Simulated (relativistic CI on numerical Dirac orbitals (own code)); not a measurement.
**No⁹⁺: q coefficients and field-shift factors**

Method of calculation: Dirac-Coulomb-Breit CI, separate exchange-only KLI orbitals for each configuration, derivatives by finite differences, unscaled Slater integrals, QED left out (own radial code, finite nucleus).

CI space (outside the closed core [Rn]): 5f7.

With x = (α/α₀)² − 1 an excitation energy changes as ω = ω₀ + qx; K = 2q/ω₀ is the relative enhancement. Terms are leading LS components, so labels can repeat. The field-shift factor is F = δν/δ⟨r²⟩ for the transition from the lowest level.

Lowest level 5f7 8S°_7/2.

| Level | ω₀ (cm⁻¹) | q (cm⁻¹) | K | F (GHz/fm²) |
| --- | --- | --- | --- | --- |
| 5f7 4D°_7/2 | 26497.6 | -19790 | -1.49 | -1.97 |
| 5f7 6P°_5/2 | 36528.3 | -5568 | -0.305 | 3.74 |
| 5f7 6I°_7/2 | 38595.8 | -1941 | -0.101 | 5.13 |
| 5f7 6I°_9/2 | 39823.8 | -8784 | -0.441 | 3.25 |
| 5f7 6P°_3/2 | 42197.2 | 1076 | 0.051 | 6.55 |
| 5f7 6I°_17/2 | 43698.2 | -4246 | -0.194 | 5.16 |
| 5f7 6I°_11/2 | 45507.1 | -1310 | -0.0576 | 6.31 |
| 5f7 6I°_13/2 | 47634.7 | 578.8 | 0.0243 | 7.17 |
| 5f7 6D°_9/2 | 48819.1 | 1686 | 0.0691 | 7.64 |
| 5f7 6I°_15/2 | 48884.8 | 4453 | 0.182 | 8.49 |
| 5f7 4D°_7/2 | 52427.2 | -1948 | -0.0743 | 7.11 |
| 5f7 4G°_5/2 | 55843.3 | -3428 | -0.123 | 7.21 |
| 5f7 6I°_7/2 | 57859.1 | 7904 | 0.273 | 10.9 |

At this charge energies of transitions that change n are usually good to better than 1 %, and those within a shell (Δn = 0) to a few per cent. Terms inside the open d or f shell come out 10 to 20 % too wide with unscaled integrals. Levels and lines within the n = 5 or 6 shells can be off by up to 10 % or somewhat more, and those that change n by about 2 %, since core polarisation is missing.
